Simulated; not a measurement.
Results of a calculation; reference values are marked as such.
Ge VI, configuration [Ne] 3s1 3p6 3d10 (not the ground configuration).

Code: a radial shooting solver on a logarithmic mesh with Libxc functionals. Model: scalar-relativistic Kohn-Sham, r2SCAN, spin-polarised, spherical densities, finite nucleus; open shells are filled with parallel spins first; meta-GGA in the generalised Kohn-Sham scheme; Fermi nuclear charge, rms radius 4.0742 fm.

Energy parts (eV):
| part | energy |
|---|---|
| total | -56782.011 |
| kinetic | 57812.622 |
| electron-nucleus | -134779.486 |
| Hartree | 22287.499 |
| exchange-correlation | -2102.646 |

Orbitals (lengths in bohr, moments of r in powers of bohr; <r^-3> diverges for s and p1/2; r(90%) holds 90 % of the orbital's charge):
[
 {"orbital": "1s up", "occ.": "1", "eigenvalue (eV)": "-11077.82", "<1/r>": "32.38", "<r^2>": "0.002974", "<r^-3>": "-", "r(90%)": "0.0840"},
 {"orbital": "1s down", "occ.": "1", "eigenvalue (eV)": "-11077.00", "<1/r>": "32.38", "<r^2>": "0.002974", "<r^-3>": "-", "r(90%)": "0.0840"},
 {"orbital": "2s up", "occ.": "1", "eigenvalue (eV)": "-1465.033", "<1/r>": "7.126", "<r^2>": "0.05188", "<r^-3>": "-", "r(90%)": "0.324"},
 {"orbital": "2s down", "occ.": "1", "eigenvalue (eV)": "-1464.470", "<1/r>": "7.123", "<r^2>": "0.05189", "<r^-3>": "-", "r(90%)": "0.324"},
 {"orbital": "2p up", "occ.": "3", "eigenvalue (eV)": "-1288.844", "<1/r>": "6.972", "<r^2>": "0.04130", "<r^-3>": "996.6", "r(90%)": "0.300"},
 {"orbital": "2p down", "occ.": "3", "eigenvalue (eV)": "-1288.162", "<1/r>": "6.970", "<r^2>": "0.04131", "<r^-3>": "996.2", "r(90%)": "0.300"},
 {"orbital": "3s up", "occ.": "1", "eigenvalue (eV)": "-252.1843", "<1/r>": "2.310", "<r^2>": "0.4371", "<r^-3>": "-", "r(90%)": "0.918"},
 {"orbital": "3s down", "occ.": "0", "eigenvalue (eV)": "-249.5027", "<1/r>": "2.303", "<r^2>": "0.4398", "<r^-3>": "-", "r(90%)": "0.922"},
 {"orbital": "3p up", "occ.": "3", "eigenvalue (eV)": "-197.1420", "<1/r>": "2.162", "<r^2>": "0.4717", "<r^-3>": "138.4", "r(90%)": "0.970"},
 {"orbital": "3p down", "occ.": "3", "eigenvalue (eV)": "-194.6973", "<1/r>": "2.155", "<r^2>": "0.4755", "<r^-3>": "137.7", "r(90%)": "0.974"},
 {"orbital": "3d up", "occ.": "5", "eigenvalue (eV)": "-106.7768", "<1/r>": "1.873", "<r^2>": "0.5674", "<r^-3>": "15.52", "r(90%)": "1.12"},
 {"orbital": "3d down", "occ.": "5", "eigenvalue (eV)": "-104.9128", "<1/r>": "1.865", "<r^2>": "0.5770", "<r^-3>": "15.44", "r(90%)": "1.13"}
]

The highest occupied level is 3d down at -104.91 eV. The configuration is held as typed, so some empty levels lie below it. Summed over all electrons, <r^2> = 9.358 bohr^2, which gives a Langevin (diamagnetic) susceptibility term of -7.41 x 10^-6 cm^3/mol.

The calculation behind this took 0.18 s of wall time on one thread (processor not recorded).
